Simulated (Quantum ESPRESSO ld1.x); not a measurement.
The numbers below are computed, except where a source is named.
Species: Pa2.8+. Configuration: [Xe] 4f14 5d10 5f2 6s1.2 6p6 6d1 (fractional occupations, a model configuration).

Code: ld1.x of Quantum ESPRESSO 7.5. Model: scalar-relativistic Kohn-Sham, PW91, spin-unpolarised, spherical densities, point nucleus.

Energy parts (hartree):
total: -27205.595
kinetic: 31892.704
electron-nucleus: -68703.310
Hartree: 10069.175
exchange-correlation: -464.164

Orbitals (lengths in bohr, moments of r in powers of bohr; <r^-3> diverges for s and p1/2):
1s: occ. 2; eigenvalue (hartree) -4155.8740
2s: occ. 2; eigenvalue (hartree) -774.4993
2p: occ. 6; eigenvalue (hartree) -645.5663; <r^-3> 45390
3s: occ. 2; eigenvalue (hartree) -195.4398
3p: occ. 6; eigenvalue (hartree) -159.5673; <r^-3> 10960
3d: occ. 10; eigenvalue (hartree) -128.0223; <r^-3> 1229
4s: occ. 2; eigenvalue (hartree) -50.0785
4p: occ. 6; eigenvalue (hartree) -38.3616; <r^-3> 2864
4d: occ. 10; eigenvalue (hartree) -26.4223; <r^-3> 291.9
4f: occ. 14; eigenvalue (hartree) -13.7016; <r^-3> 64.75
5s: occ. 2; eigenvalue (hartree) -11.7039
5p: occ. 6; eigenvalue (hartree) -8.1093; <r^-3> 666.3
5d: occ. 10; eigenvalue (hartree) -4.2896; <r^-3> 54.87
6s: occ. 1.2; eigenvalue (hartree) -2.5145
6p: occ. 6; eigenvalue (hartree) -1.6307; <r^-3> 113.9
5f: occ. 2; eigenvalue (hartree) -0.9152; <r^-3> 5.235
6d: occ. 1; eigenvalue (hartree) -0.7898; <r^-3> 6.008

The highest occupied level is 6d at -21.492 eV. Summed over all electrons, <r^2> = 56.95 bohr^2, which gives a Langevin (diamagnetic) susceptibility term of -45.1 x 10^-6 cm^3/mol. The density falls to 0.001 e/bohr^3 at r = 3.91 bohr.

Run on one thread of a shared host, so times are rough (Intel(R) Xeon(R) Processor @ 2.60GHz): 0.61 s of CPU time, 1.2 s wall, 35 iterations on 2141 mesh points.
